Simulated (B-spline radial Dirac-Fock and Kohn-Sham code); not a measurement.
# Electron momentum distribution of Np⁵⁷⁺: Compton profiles

System: neptunium as Np⁵⁷⁺, [Ar] 3d10 4s2 4p6.

Input file task.json (cfg lists n, l and occupation; rrms is the nuclear radius in fm):

```json
{"items": [{
  "Z": 93,
  "q": 57,
  "cfg": [[1, 0, 2], [2, 0, 2], [2, 1, 6], [3, 0, 2], [3, 1, 6], [3, 2, 10], [4, 0, 2], [4, 1, 6]],
  "A": 237,
  "rrms": 5.7436,
  "do": ["scatter"],
  "s": [0.0, 0.05, 0.1, 0.15, 0.2, 0.25, 0.3, 0.35, 0.4, 0.45, 0.5, 0.6, 0.7, 0.8, 0.9, 1.0, 1.1, 1.2, 1.4, 1.6, 1.8, 2.0, 2.5, 3.0, 3.5, 4.0, 5.0, 6.0],
  "pz": [0, 0.1, 0.2, 0.3, 0.4, 0.5, 0.6, 0.8, 1.0, 1.2, 1.4, 1.6, 1.8, 2.0, 2.5, 3.0, 4.0, 5.0, 7.0, 10.0, 15.0, 20.0, 30.0, 40.0, 60.0, 100.0],
  "hv_scatter": [1000, 2000, 8047.8, 10000, 17479.3, 20000, 50000, 200000]
}]}
```

Command: `python xray_run.py task.json out`

Level of theory: the impulse approximation on Dirac-Fock densities; a radial B-spline solver. pz is in atomic units of momentum; subshell profiles are per electron, for a selection of subshells; open shells are spread over both j values by their weights.

```tsv
pz	J total	J 2p1/2	J 2p3/2	J 3s1/2	J 4p3/2
0	1.289	0.0126	0.0150	0.0559	0.0655
0.5	1.286	0.0126	0.0150	0.0557	0.0655
0.6	1.285	0.0126	0.0150	0.0556	0.0654
0.8	1.281	0.0126	0.0150	0.0554	0.0654
1	1.277	0.0126	0.0150	0.0551	0.0654
1.2	1.271	0.0126	0.0150	0.0547	0.0653
1.4	1.265	0.0126	0.0150	0.0543	0.0652
1.6	1.257	0.0126	0.0150	0.0538	0.0651
1.8	1.249	0.0126	0.0150	0.0532	0.0648
2	1.239	0.0126	0.0150	0.0526	0.0645
2.5	1.211	0.0126	0.0150	0.0508	0.0633
3	1.176	0.0126	0.0150	0.0487	0.0614
4	1.092	0.0126	0.0150	0.0438	0.0550
5	0.9954	0.0125	0.0150	0.0382	0.0457
7	0.8043	0.0125	0.0149	0.0268	0.0248
10	0.6104	0.0124	0.0147	0.0133	0.00845
15	0.4194	0.0119	0.0137	0.00501	0.00644
20	0.2663	0.0109	0.0120	0.00449	0.00286
30	0.1154	0.00790	0.00758	0.00251	0.000518
40	0.05873	0.00502	0.00409	0.000670	0.000459
60	0.02010	0.00173	0.00102	0.000142	0.000145
100	0.004812	0.000243	8.10e-05	8.98e-05	1.07e-05
```

J(0) = 1.289. The 4p3/2 subshell gives the largest part, 20 %.

Mean momentum ⟨p⟩ by subshell (a.u.): 1s1/2 114, 2s1/2 40.4, 2p1/2 52.4, 2p3/2 41.9, 3s1/2 20.5, 3p1/2 24.2, 3p3/2 21.2, 3d3/2 25.3, 3d5/2 24.4, 4s1/2 12.5, 4p1/2 14.0, 4p3/2 12.9.

Values without a named source are computed, but for edge energies of neutral atoms, which are taken from tables.
